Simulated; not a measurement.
Species: Ra3+. Configuration: [Xe] 4f14 5d9 6s2 6p5 5f1 (not the ground configuration). Method: Dirac Kohn-Sham, PBEsol, spin-unpolarised, spherical densities, finite nucleus; open shells are shared between the two j in proportion to 2j + 1; Fermi nuclear charge, rms radius 5.7211 fm; computed with a radial shooting solver on a logarithmic mesh with Libxc functionals.

X-ray form factor f0, the Fourier transform of the density (f0(0) = 85):

sin(theta)/lambda (1/angstrom)  f0 (electrons)
0.05                                    84.052
0.1                                     81.442
0.15                                    77.736
0.2                                     73.568
0.25                                    69.414
0.3                                     65.528
0.4                                     58.743
0.5                                     52.991
0.6                                     47.959
0.8                                     39.698
1                                       33.402
1.25                                    27.294
1.5                                     22.566
2                                       16.644

Time and hardware: the calculation behind this took 0.24 s of wall time on one thread (processor not recorded).
